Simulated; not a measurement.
The same group exchange along the group B, Al, Ga, In.

Program: an electronic-structure code. Geometries: PBE0-D4/def2-TZVP. ΔE: electronic, gas phase. CBS: MP2 limit from def2 TZ/QZ plus the TZ coupled-cluster correction, frozen cores. This one scheme is used for every species. Elements past krypton have def2 core potentials. For Ga, In outer-core shells are correlated without core-valence functions, which leaves a few kJ/mol of doubt a bond. Scalar relativity is left out up to krypton. One conformer a species, not always the lowest.

| reaction | CCSD(T)/CBS(def2) (kJ/mol) |
| --- | --- |
| `CSB(F)F` + `C=C` → `C=CB(F)F` + CH₃SH | 41 |
| `C[S][Al]([F])[F]` + `C=C` → `C=[CH][Al]([F])[F]` + CH₃SH | 91 |
| `C[S][Ga]([F])[F]` + `C=C` → `C=[CH][Ga]([F])[F]` + CH₃SH | 74 |
| `C[S][In]([F])[F]` + `C=C` → `C=[CH][In]([F])[F]` + CH₃SH | ? |

Question: Fill in the missing values. (An estimate is asked.)

Answer: The calculation gave: `C[S][In]([F])[F]` + `C=C` → `C=[CH][In]([F])[F]` + CH₃SH: +83.6 kJ/mol.

Largest T1 diagnostic: 0.016, for `C=[CH][In]([F])[F]`.

Wall times of runs on species here: PBE0-D4/def2-TZVP vibrational analysis (10 runs), 7.5 s to 4.4 min each. They ran on 2 to 4 threads of various AMD EPYC, Arm Neoverse and Intel Xeon processors (where recorded), plus one NVIDIA H100 GPU for one of the runs. Some shared hosts and GPUs; development build.
